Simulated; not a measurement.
A set of 12 reactions (group exchange), with CCSD(T)/CBS values in kJ/mol:

```csv
reaction,ΔE
`FB([SiH3])[SeH]` + `F[SiH]1CO1` → `F[Si]1([SeH])CO1` + `FB[SiH3]`,17.6
`O[Si](O)(Cl)C[SiH2]Cl` + `F[SiH2]Cl` → `O[Si](O)(Cl)[SiH](F)Cl` + `C[SiH2]Cl`,40.6
`FC[SiH](S)Cl` + SiH₄ → `FC[SiH]([SiH3])S` + HCl,99.7
`B[SiH2][SiH](C)F` + `CB[SiH3]` → `B[SiH2]B(C)[SiH3]` + `C[SiH2]F`,3.6
`O[SiH](S)Cl` + `CC(=O)C=O` → `O=C[SiH](O)S` + `CC(=O)Cl`,124.8
`[CH3][SnH2]/[CH]=C\F` + `[CH3][GaH2]` → `[CH3][SnH2][GaH2]` + `C/C=C\F`,-32.6
`CBS[SiH3]` + `CC` → `CCBS[SiH3]` + CH₄,1.3
`[NH2][Al]([NH2])[NH2]` + `C#C` → `C#[C][Al]([NH2])[NH2]` + NH₃,11.3
`BOB` + `B[SiH2]F` → `BB[SiH2]F` + `BO`,93.2
`C=C(F)[SiH2][SeH]` + `[F][InH2]` → `[F][InH][SeH]` + `C=C(F)[SiH3]`,-52.4
`CN[AsH]O` + `C[SiH2]C(O)F` → `C[SiH2][AsH]O` + `CNC(O)F`,-23.3
`C#[C][GeH3]` + `[Cl][InH][Cl]` → `[Cl][In]([Cl])[GeH3]` + `C#C`,-50.6
```

Gas-phase electronic energies from the program, PBE0-D4/def2-TZVP geometries. CCSD(T)/CBS adds triple-zeta CCSD(T) − MP2 to the extrapolated MP2 energy (def2 sets, frozen cores). This one scheme is used for every species. Double bonds are as drawn, so ΔE can hold a change between cis and trans. DFT in def2-TZVPP. B3LYP here is the variant with VWN-RPA as its local correlation; programs differ in this. def2 core potentials past Kr. For As, Ga, Ge, In, Se, Sn outer-core shells are correlated without core-valence functions, which leaves a few kJ/mol of doubt a bond. Scalar relativity is left out up to krypton. One conformer a species, not always the lowest.

Q: Give the mean, mean absolute and largest difference (level minus CCSD(T)/CBS, kJ/mol) for: PBE-D4, PBE0-D4, B3LYP-D4, ωB97X-V, ωB97M-V, r2SCAN, PBE0, B3LYP, HF/def2-TZVPP, MP2/def2-TZVPP, SCS-MP2/def2-TZVPP, HF/def2-QZVPP, MP2/def2-QZVPP, SCS-MP2/def2-QZVPP. (An estimate is asked.)

A: Computed: 
```
             level  mean  mean absolute  largest
            PBE-D4  -8.1           10.5    -29.2
           PBE0-D4  -5.3            7.3    -17.8
          B3LYP-D4  -2.8            4.0    -10.5
           ωB97X-V   0.2            3.0      7.1
           ωB97M-V   1.0            2.7      6.8
            r2SCAN  -3.6            5.6    -18.0
              PBE0  -5.2            7.5    -16.8
             B3LYP  -2.8            5.5    -15.6
     HF/def2-TZVPP   4.3           10.7     25.8
    MP2/def2-TZVPP   3.1            3.9      8.4
SCS-MP2/def2-TZVPP   3.7            4.0     11.3
     HF/def2-QZVPP   4.8           10.7     27.0
    MP2/def2-QZVPP   2.8            3.2      9.0
SCS-MP2/def2-QZVPP   3.5            3.8     11.2
```

The largest T1 diagnostic in the set is 0.016, for `[F][InH2]` (customary mark 0.02).

CCSD(T)/CBS is a level of theory with its own doubt, and the functionals carry their triple-zeta basis error, so these figures describe this set and don't rank the functionals.

Wall-clock times of runs on species here (2 to 15 atoms): PBE-D4/def2-TZVPP single point (47 runs), 0.25 to 5.5 s each on 2 to 4 threads, plus one NVIDIA H100 GPU for 2 of the runs; B3LYP-D4/def2-TZVPP single point (47 runs), 0.25 to 23 s each on 2 to 4 threads, plus one NVIDIA H100 GPU for 2 of the runs; wB97X-V/def2-TZVPP single point (47 runs), 0.6 to 28 s each on 2 to 4 threads, plus one NVIDIA H100 GPU for 2 of the runs; CCSD(T)/def2-QZVPP single point (11 runs), 0.95 s to 4.8 min each on 2 to 4 threads, plus one NVIDIA H100 GPU for 2 of the runs; PBE0-D4/def2-TZVP relaxation (47 runs), 0.65 s to 3.3 min each on 2 to 4 threads, plus one NVIDIA H100 GPU for 2 of the runs; PBE0-D4/def2-TZVP vibrational analysis (33 runs), 1.5 s to 4.2 min each on 2 to 4 threads. They ran on various AMD EPYC, Arm Neoverse and Intel Xeon processors (where recorded). Some hosts and some GPUs were shared, and the program was a development build.
